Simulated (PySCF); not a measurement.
Input of a run (PBE0-D3(BJ)/def2-SVP geometry optimisation, gas phase (PySCF 2.14.0)), started from GFN2-xTB:
```
{"job": {"xc": "PBE0", "basis": "def2-SVP", "d3": "d3bj", "grid": 1, "shake": 0.01, "kind": "geom"}, "charge": 0, "multiplicity": 1}
C     -4.534560    -0.278410     0.036280
C     -3.070800    -0.103360     0.070540
C     -2.499520     1.157890     0.014480
C     -1.073070     1.311010     0.035180
C     -0.278070     0.185930     0.094830
C      1.168690     0.325310     0.124810
C      1.961160     1.497310     0.123910
C      3.264180     1.051170     0.149360
Cl     4.730390     1.898100     0.190310
N      3.212690    -0.308060     0.183340
C      4.317720    -1.213460     0.213700
N      1.970980    -0.746750     0.164010
C     -0.889780    -1.061600     0.145270
C     -2.250380    -1.208980     0.145310
H     -4.872140    -1.160110     0.562960
H     -4.892750    -0.324450    -0.994390
H     -5.044920     0.621330     0.473220
H     -3.118610     2.043310    -0.021140
H     -0.682380     2.291550     0.001760
H      1.602760     2.524750     0.109720
H      4.912770    -1.044790     1.090150
H      4.964380    -1.093850    -0.684790
H      3.930430    -2.208620     0.192660
H     -0.222190    -1.931550     0.200750
H     -2.654580    -2.211620     0.183460
```

Output (energies in Eh, forces in Eh/bohr):
```
step   0  E = -994.20719079  max force = 0.058053
step   1  E = -994.21520588  max force = 0.005616
step   2  E = -994.21544315  max force = 0.002325
step   3  E = -994.21543888  max force = 0.002801
step   4  E = -994.21551019  max force = 0.000945
step   5  E = -994.21551848  max force = 0.000620
step   6  E = -994.21552513  max force = 0.000224
optimisation converged
```

Summarise the run.

The energy falls by 0.227 eV over 7 energy and gradient evaluations, the largest force component goes from 0.0581 to 2.2e-04 Eh/bohr, and the atoms move by 0.077 Å rms after alignment. The bond that changes most is C3–C4 (both ends aromatic CH carbon), which shortens by 0.044 Å. Bonds longer at the end by more than 0.005 Å: 17 of 26; shorter: 5. Among the angles that change most is C5–C4–H19, from 123.1° to 119.9°. Among the dihedrals that turn most is H17–C1–C2–C3, from -29° to -42°. The energy rose by more than 1e-6 Eh at step 3. The first step brought 96 % of the lowering.

What are the final bond lengths?

C1–C2 1.501 Å, C2–C3 1.400 Å, C3–C4 1.390 Å, C4–C5 1.401 Å, C5–C6 1.468 Å, C6–C7 1.418 Å, C7–C8 1.379 Å, C8–Cl9 1.707 Å, C8–N10 1.356 Å, N10–C11 1.439 Å, N10–N12 1.331 Å, C5–C13 1.401 Å, C13–C14 1.390 Å, C2–C14 1.400 Å, C6–N12 1.333 Å, C1–H15 1.099 Å, C1–H16 1.103 Å, C1–H17 1.101 Å, C3–H18 1.094 Å, C4–H19 1.092 Å, C7–H20 1.086 Å, C11–H21 1.100 Å, C11–H22 1.100 Å, C11–H23 1.095 Å, C13–H24 1.091 Å, C14–H25 1.094 Å. Numbering counts from 1 in the input's order; the species is `Cc1ccc(-c2cc(Cl)n(C)n2)cc1`.

The run used 255 basis functions and 51 SCF cycles in all.

PBE0-D3(BJ)/def2-SVP frequencies: not computed here. The numbers are those of one conformer.

Time and hardware: the PBE0-D3(BJ)/def2-SVP geometry optimisation behind this (25 atoms in its input) needed 6.2 min on one thread of Arm Neoverse V1, with a peak memory of 1.6 GiB. The host was shared, so the time is rough.
